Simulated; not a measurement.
`F[SiH]([SeH])O[SiH3]` + PH₃ → `P[SeH]` + `F[SiH2]O[SiH3]` at 298.15 K and 1 bar (ligand exchange at the Se–Si bond).

Program: an electronic-structure code. Geometries: PBE0-D4/def2-TZVP. ΔE: electronic, gas phase. CCSD(T)/CBS is the MP2 limit (def2-TZVPP, def2-QZVPP) plus CCSD(T) − MP2 in def2-TZVPP, frozen cores. This one scheme is used for every species. For Se outer-core shells are correlated without core-valence functions, which leaves a few kJ/mol of doubt a bond. Scalar relativity is left out up to krypton. Each species was taken in one conformer, which may not be the lowest.

```csv
species,CCSD(T)/CBS energy (Eh),H − E (kJ/mol),S (J/(mol·K))
`F[SiH]([SeH])O[SiH3]`,-3157.02257,157.9,405.6
PH₃,-342.72256,73.1,210.2
`P[SeH]`,-2743.44381,80.6,280.3
`F[SiH2]O[SiH3]`,-756.28164,151.8,350.3
```

H − E and S are ideal-gas, rigid-rotor, harmonic terms from PBE0-D4/def2-TZVP, for one conformer and one mirror image of each species. 1 Eh = 2625.50 kJ/mol, R = 8.31446 J/(mol·K).

Q: By hand: ΔE, ΔH, ΔS and ΔG.

A: ΔE = (-2743.44381) + (-756.28164) − (-3157.02257) − (-342.72256) = 0.01968 Eh = 51.7 kJ/mol. Δ(H − E) = 80.6 + 151.8 − 157.9 − 73.1 = 1.4, so ΔH = 53.1 kJ/mol. ΔS = 280.3 + 350.3 − 405.6 − 210.2 = 14.8 J/(mol·K). ΔG = 53.1 − 298.15 × (14.8)/1000 = 48.7 kJ/mol.

Q: By hand: the equilibrium constant, and the temperature at which ΔG would vanish if ΔH and ΔS stayed fixed.

A: log₁₀ K = −ΔG/(RT ln 10) = -8.5. ΔG = 0 at ΔH/ΔS = 3588 K, far beyond where these terms or the molecules hold.

The number of gas molecules stays the same, so ΔS is small and ΔH decides. A doubt of 5 kJ/mol in ΔE shifts log₁₀ K by 0.9 here. Other conformers and mirror images would add mixing entropy, several J/(mol·K) or more a flexible species. Modes under 60 cm⁻¹, often nearly free rotors, make the harmonic entropy too high. These are equilibria of isolated gas molecules and say nothing of rates. Largest T1 diagnostic: 0.013 (customary marks: 0.02 for closed shells, 0.045 for open ones).

Wall-clock times of runs on species here (4 to 10 atoms): PBE0-D4/def2-TZVPP single point (4 runs), 0.65 to 3.8 s each on 2 to 4 threads; CCSD(T)/def2-QZVPP single point, 10 s on 2 threads; MP2/def2-QZVPP single point (3 runs), 8.5 to 23 s each on 2 to 4 threads; PBE0-D4/def2-TZVP relaxation (4 runs), 2.5 s to 2.9 min each on 2 to 4 threads; CCSD(T)/def2-TZVPP single point (4 runs), 1 to 78 s each on 2 to 4 threads; PBE0-D4/def2-TZVP vibrational analysis (4 runs), 8.5 s to 2.3 min each on 2 to 4 threads. The processor was Intel Xeon Platinum 8259CL (where recorded). Some hosts were shared, so the times are rough. The program was a development build.
